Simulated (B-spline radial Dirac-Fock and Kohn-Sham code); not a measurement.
## X-ray scattering factor of La¹⁸⁺

System: lanthanum as La¹⁸⁺, [Kr] 4d3.

Calculated with a radial finite-basis atomic code, using Dirac-Fock densities. f₀ is the Fourier transform of the spherical electron density, S the Waller-Hartree incoherent function, and s = sin θ/λ.

```
s (Å⁻¹)      f₀       S
      0  39.000   0.000
   0.09  38.597   0.373
   0.11  38.401   0.552
   0.13  38.168   0.764
   0.16  37.753   1.137
   0.19  37.263   1.571
   0.23  36.506   2.229
   0.28  35.414   3.151
   0.35  33.675   4.561
   0.42  31.783   6.027
   0.51  29.273   7.895
   0.62  26.312  10.056
   0.75  23.213  12.391
    0.9  20.313  14.792
    1.1  17.422  17.510
   1.33  14.917  20.028
   1.61  12.367  22.507
   1.95   9.736  25.012
   2.37   7.387  27.533
   2.87   5.820  29.850
   3.48   4.864  31.933
   4.22   4.059  33.734
   5.12   3.154  35.219
```

f₀ starts at the number of electrons, 39, and has fallen to half at s ≈ 0.96 Å⁻¹. The sum of ⟨r²⟩ over the electrons is 6.821 bohr².
